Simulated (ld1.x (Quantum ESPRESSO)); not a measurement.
gadolinium (Gd) PAW: all-electron and pseudo phase curves

gadolinium (Gd), PAW, made with ld1.x (Quantum ESPRESSO) 7.5 (LDA (PZ), scalar-relativistic). Core [Kr] 4d10, reference 4f7 5s2 5p6 5d1 6s2 6p0. Waves: 5s (bound): rcut 1.70, rcutus 1.95 bohr; 6s (bound): rcut 1.70, rcutus 1.95 bohr; 5p (bound): rcut 2.05, rcutus 2.50 bohr; 6p (bound, empty): rcut 2.05, rcutus 2.50 bohr; 5d (bound): rcut 1.55, rcutus 2.05 bohr; 5d channel at 1.15 Ry: rcut 1.55, rcutus 2.05 bohr; 4f (bound): rcut 0.70, rcutus 0.80 bohr; 4f channel at -0.3 Ry: rcut 0.70, rcutus 0.80 bohr. Local part: all-electron potential smoothed inside 1.40 bohr (lloc = -1). Core correction: Bessel-smoothed model core inside 0.40 bohr. Augmentation charge: PSQ, inside the norm-conserving radii.

The phase is arctan(r·u′/u) with u = r·R(r), unwrapped; energies in Ry, scanned from -6 to 5 Ry. A pole is an energy at which the radial function vanishes at the test radius. The pseudo phase is shifted by a multiple of π to meet the all-electron one at the reference energy, and phase errors are pseudo minus all-electron; the curves can meet again beyond the range given. Levels narrower than the energy grid can be missing from the lists of poles.

```csv
channel,radius (bohr),reference energy (Ry),"poles, all-electron","poles, pseudo",unbroken range about the reference energy with phases within 0.05 rad,phase error 1 Ry above the reference energy (rad)
s,2.71,-0.31,"-3.57, 3.40","-3.57, 3.33",below 1.4,-0.003
p,2.71,-0.10,"-1.75, 4.92","-3.72, -1.76, 2.89",-2.2 to 0.7,-0.098
d,2.71,-0.20,0.83,0.83,the whole range,+0.000
f,2.71,-0.65,"-0.62, 3.96","-0.62, 3.95",the whole range,-0.000
```

The ghost test of this file was not conclusive. Its overlap operator is not positive definite in a basis up to 400 Ry (lowest eigenvalue p -0.25), so the file is unfit for use: the generalised eigenproblem breaks down once the basis is large enough, and its test numbers describe a broken file.

Phases in the d channel:

| E (Ry) | all-electron | pseudo |
| --- | --- | --- |
| -6.00 | 1.416 | 1.416 |
| -5.48 | 1.408 | 1.408 |
| -4.96 | 1.399 | 1.399 |
| -4.44 | 1.388 | 1.388 |
| -3.92 | 1.375 | 1.375 |
| -3.40 | 1.358 | 1.358 |
| -2.88 | 1.335 | 1.335 |
| -2.36 | 1.304 | 1.304 |
| -1.84 | 1.254 | 1.254 |
| -1.32 | 1.162 | 1.162 |
| -0.80 | 0.916 | 0.916 |
| -0.28 | -0.305 | -0.305 |
| 0.24 | -1.331 | -1.331 |
| 0.76 | -1.554 | -1.554 |
| 1.28 | -1.660 | -1.660 |
| 1.80 | -1.745 | -1.745 |
| 2.32 | -1.845 | -1.845 |
| 2.84 | -2.015 | -2.017 |
| 3.36 | -2.457 | -2.471 |
| 3.88 | -3.601 | -3.637 |
| 4.40 | -4.244 | -4.262 |
| 4.92 | -4.455 | -4.467 |

Timing: the run behind this took 3.2 s (wall time) on one thread (processor not recorded).
